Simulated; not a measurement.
Values are calculated unless marked as measured or tabulated.
Valence configurations of Po I. Code: a radial shooting solver on a logarithmic mesh with Libxc functionals. Model: Dirac Kohn-Sham, PBE, spin-unpolarised, spherical densities, point nucleus; open shells fill j = l - 1/2 first. Energies are relative to [Hg] 6p4; eigenvalues in eV.

valence	E (eV)	e(4f5/2)	e(4f7/2)	e(5d3/2)	e(5d5/2)	e(6p1/2)
[Hg] 6p4	0.000	-175.18	-169.20	-34.577	-31.143	-7.119
[Xe] 4f14 5d10 6s1 6p5	11.915	-177.15	-171.17	-36.391	-32.933	-8.011
[Xe] 4f14 5d10 6p6	24.239	-179.02	-173.05	-38.110	-34.628	-8.839
[Xe] 4f14 5d9 6s2 6p5	28.191	-181.61	-175.63	-39.309	-35.733	-8.522
[Xe] 4f14 5d9.5 6s0.5 6p6	32.459	-181.24	-175.27	-39.559	-36.018	-9.095
[Xe] 4f13.5 5d9.5 6s1.5 6p5.5	106.16	-189.80	-183.74	-41.245	-37.559	-8.988
[Xe] 4f13 5d10 6s2 6p5	174.29	-196.15	-190.01	-41.439	-37.665	-8.600
[Xe] 4f13 5d10 6s1.5 6p5.5	180.81	-197.11	-190.97	-42.317	-38.531	-9.029
[Xe] 4f12.5 5d10 6s2 6p5.5	268.93	-206.87	-200.65	-44.937	-40.992	-9.336
[Xe] 4f12 5d10 6s2 6p6	368.67	-217.73	-211.43	-48.480	-44.364	-10.070

NIST lists [Hg] 6p4 as the ground configuration; this level of theory agrees among the configurations tried. The energies are those of spherical spin-averaged densities, not of single terms.

Cost: 10 timed runs behind this took 0.25 to 0.32 s of wall time each (median 0.27 s), on one thread (processor not recorded).
